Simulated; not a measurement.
Program: an electronic-structure code. Geometries: PBE0-D4/def2-TZVP. ΔE: electronic, gas phase. CBS: MP2 limit from def2 TZ/QZ plus the TZ coupled-cluster correction, frozen cores. DFT in def2-TZVPP. def2 core potentials past Kr. For Sb outer-core shells are correlated without core-valence functions, which leaves a few kJ/mol of doubt a bond. Scalar relativity is left out up to krypton. Each species was taken in one conformer, which may not be the lowest.

`C[CH2][ZnH]` + `[SH][SbH2]` → `C[CH2][SbH][SH]` + `[ZnH2]`  (formal exchange of groups at a C–Zn bond)

| level | ΔE (eV) |
| --- | --- |
| PBE0-D4 | -0.10 |
| ωB97X-V | -0.11 |
| r2SCAN | -0.08 |
| PBE0 | -0.05 |
| MP2/def2-TZVPP | -0.15 |
| SCS-MP2/def2-TZVPP | -0.14 |
| CCSD(T)/def2-TZVPP | -0.12 |
| CCSD/CBS(def2) | -0.13 |

**Question.** What does CCSD(T)/CBS give? (Best estimate.)

**Answer.** The program gave: -0.14 eV. The listed levels differ from it by 0.04, 0.03, 0.06, 0.09, -0.01, 0.00, 0.02, 0.01 eV.

Largest T1 diagnostic among the species: 0.016.

The D4 term adds −0.08 eV with B3LYP and −0.05 eV with PBE0; it sums over pairs of atoms, weighted by their polarisabilities, and B3LYP, whose exchange is more repulsive, gets the larger term.

B3LYP here is the variant with VWN-RPA as its local correlation; programs differ in this.

CCSD(T)/CBS has its own doubt, a few kJ/mol and more with outer-core shells, so smaller differences from it don't rank the levels.

Wall times of runs on species here (3 to 11 atoms): PBE0-D4/def2-TZVPP single point (4 runs), 0.75 to 3.4 s each; wB97X-V/def2-TZVPP single point (4 runs), 1.9 to 8.5 s each; PBE0-D4/def2-TZVP vibrational analysis (3 runs), 9 to 71 s each; CCSD(T)/def2-TZVPP single point (2 runs), 14 s to 3.8 min each. They ran on 2 to 4 threads of Arm Neoverse V1 or Arm Neoverse V2 (where recorded). Some hosts were shared with other jobs. The program was a development build.
